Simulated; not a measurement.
Reactions of `C=C[SiH2]O`.

Calculated with an electronic-structure code (gas phase, PBE0-D4/def2-TZVP geometries, no zero-point term in ΔE). CCSD(T)/CBS is the MP2 limit (def2-TZVPP, def2-QZVPP) plus CCSD(T) − MP2 in def2-TZVPP, frozen cores. This one scheme is used for every species, atoms too. DFT in def2-TZVPP. No spin–orbit coupling; open shells (•) take unrestricted orbitals. Spin–orbit coupling would lower the free atoms: a little for C, O, Si. Each species was taken in one conformer, which may not be the lowest.

```csv
reaction,r2SCAN-D4 (kJ/mol)
`C=C[SiH2]O` + `N[SiH2][AlH2]` → `O[SiH2]N[SiH2][AlH2]` + `C=C`,-70
`C=C[SiH2]O` + `F[C](F)F`• → `C=C[SiH]O`• + `FC(F)F`,-66
`C=C[SiH2]O` + H• → `C=C[SiH2][O]`• + H₂,46
`C=C[SiH2]O` + `C[S][AlH2]` → `C=C[SiH2][S][AlH2]` + CH₃OH,59
`C=C[SiH2]O` → 2 C• + 6 H• + O• + Si•,3819
`C=C[SiH2]O` + `[CH3]`• → `C=C[SiH]O`• + CH₄,-70
`C=C[SiH2]O` → H• + `C=C[SiH]O`•,381
`C=C[SiH2]O` + `O[SiH]1C=C1` → `O[SiH2]O[SiH]1C=C1` + `C=C`,-117
`C=C[SiH2]O` + `O[SiH](Cl)[Si](O)(Cl)Cl` → `C=C[Si@H](O)[Si@@H](O)Cl` + `O[SiH](Cl)Cl`,3
`C=C[SiH2]O` + HCl → `C=C[SiH2]Cl` + H₂O,-9
```

(1) Give the CCSD(T)/CBS values in the same order. (An estimate is asked.)

Largest T1 diagnostic: 0.027, for `C=C[SiH]O`•, so its coupled-cluster energy is less sure.

Results:

(1) The calculation gave: -74, -68, 69, 60, 3825, -62, 411, -121, 0, -12 kJ/mol.

Wall times of runs on species here: PBE0-D4/def2-TZVP relaxation (22 runs), 0.15 s to 1.7 min each. They ran on 2 to 4 threads of various AMD EPYC and Arm Neoverse processors (where recorded), plus one NVIDIA H100 GPU for 2 of the runs. Some shared hosts and GPUs; development build.
